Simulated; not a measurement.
Geometry (Å), basis def2-TZVPD:
```xyz
4

Hf    -0.02993    -0.00478     0.01293
H      1.38272    -0.31532     1.06872
H      0.35885     1.64031    -0.57802
H      0.41315    -0.98075    -1.42159
```

Output of a run of the program:

```
WARN dft: RAYON_NUM_THREADS=1 ignored (pool sized by the plan → 1); use --threads N
Functional definition: revPBE
integrals: 0.01 GiB planned
520 factors; their error is unknown
mean field: 0.14 GiB planned
mean field evaluation 1: about -1344.0253 eV, gradient 2.8e1 eV
mean field evaluation 2: about -1340.1032 eV, gradient 4.5e1 eV
mean field evaluation 4: about -1346.6683 eV, gradient 2.5e0 eV
mean field evaluation 8: about -1346.6734 eV, gradient 2.2e-2 eV
mean field -1346.67339663 eV, -49.4893345183 hartree, gradient 1.0e-5 eV, S^2 0.000000; 0 other end points of the search recorded, 0 dependent functions left out
the calculation of the forces begins
reference -1346.67345772 eV, -49.4893367633 hartree; 7, 7 occupied and 63, 63 virtual orbitals, 520 factors
Total energy: -1346.67345772 eV, -49.4893367633 hartree
Atom 0 at    -0.029927    -0.004781     0.012929 Å, force    -0.094907    -0.015129     0.041042 eV/Å
Atom 1 at     1.382716    -0.315317     1.068723 Å, force     0.066180    -0.017325     0.058029 eV/Å
Atom 2 at     0.358850     1.640309    -0.578021 Å, force     0.012939     0.084369    -0.027602 eV/Å
Atom 3 at     0.413148    -0.980755    -1.421592 Å, force     0.015788    -0.051915    -0.071469 eV/Å
Dipole moment:    -0.664172    -0.106108     0.286939 e Å
```

**Question.** Write an input that produces this run.

**Answer.** Several could match; the one computed here: 
Input:
```yaml
crystal:
  periodic: [false, false, false]
  atoms:
    - {symbol: Hf, position_ang: [-0.02992658, -0.00478108, 0.01292903]}
    - {symbol: H, position_ang: [1.38271578, -0.31531675, 1.06872269]}
    - {symbol: H, position_ang: [0.35885004, 1.64030924, -0.57802080]}
    - {symbol: H, position_ang: [0.41314789, -0.98075490, -1.42159222]}
basis:
  gaussian:
    orbitals: def2-TZVPD
hamiltonian:
  xc: {name: revPBE}
total_charge: 1
output: {forces: true}
```
